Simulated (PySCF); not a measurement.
Static response to an electric field

C7H6OS.
Cartesian coordinates in Å at the PBE0-D3(BJ)/def2-SVP level; atoms count from 1:
```xyz
15
C7H6OS angstrom
O     -2.9740   -0.4497   -0.0587
C     -1.9163   -0.9808   -0.3341
C     -0.5728   -0.4136   -0.1776
C      0.4965   -1.2350   -0.5788
C      1.8131   -0.8180   -0.4858
C      2.0764    0.4576    0.0245
C      1.0420    1.2893    0.4292
C     -0.2984    0.8788    0.3388
S     -1.5146    2.0151    0.8780
H     -1.9161   -2.0161   -0.7556
H      0.2624   -2.2282   -0.9739
H      2.6285   -1.4703   -0.8033
H      3.1074    0.8100    0.1083
H      1.2628    2.2832    0.8261
H     -2.5619    1.1891    0.5923
```

Level: CAM-B3LYP/def2-SVPD (PySCF), static field, nuclei fixed, core orbitals frozen in the response. The polarisability tensor in these axes (au):

```
x   137.65  -6.70  -7.20
y    -6.70 114.78  22.32
z    -7.20  22.32  71.17
```

**Question.** Give the principal values, the mean and the anisotropy Δα = √{½[(α1 − α2)² + (α2 − α3)² + (α1 − α3)²]}.

**Answer.** Principal values 61.55, 119.76 and 142.30 au; mean 107.87 au = 15.98 Å³ = 17.79 × 10⁻⁴⁰ C²·m²/J; Δα = 72.16 au (67 % of the mean).

**Question.** What is the dipole moment, and where does it point?

**Answer.** (3.06, -1.44, -0.77) D, 3.47 D in size, pointing from the negative to the positive side. Measured along this direction, the outermost atoms are H15 at the negative end and H12 at the positive end.

**Question.** What molar refraction does this α imply?

**Answer.** Lorentz–Lorenz: R = (4π/3)N_A α = 2.5225 cm³/(mol·Å³) × 15.98 Å³ = 40.3 cm³/mol, in the limit of long wavelengths.

**Question.** Find the Langevin capture rate constant for NO+ (29.998 u) meeting this molecule (138.014 u), k = 2.342 × 10⁻⁹ cm³/s × √(α in Å³ / reduced mass in u).

**Answer.** The reduced mass is 24.64 u, so k = 1.89 × 10⁻⁹ cm³/s. The formula leaves out the permanent dipole, which adds to the capture rate.

**Question.** Give the eigenvalues of the traceless quadrupole moment Θ = ½Σq(3rr − r²1), origin at the centre of nuclear charge.

**Answer.** -5.64, -0.93, 6.57 D·Å. The values depend on the origin, since the dipole doesn't vanish. The electronic extent ⟨r²⟩ about the same centre is 1336 bohr², a root-mean-square distance of 2.28 Å for the 72 electrons.

**Question.** Give the principal axes and the span of the nuclei along them.

**Answer.** Largest value along (0.90, -0.39, -0.21), where the nuclei span 5.98 Å; middle along (0.44, 0.84, 0.32), 5.51 Å; least along (0.05, -0.38, 0.92), 0.01 Å. The response follows the extents in order.

One conformer (not necessarily the lowest) at the PBE0-D3(BJ)/def2-SVP geometry, without solvent, vibrations or thermal averaging.

Timing: the TDDFT CAM-B3LYP/def2-SVPD run behind this (15 atoms in its input) needed 2.2 min on one thread (processor not recorded).
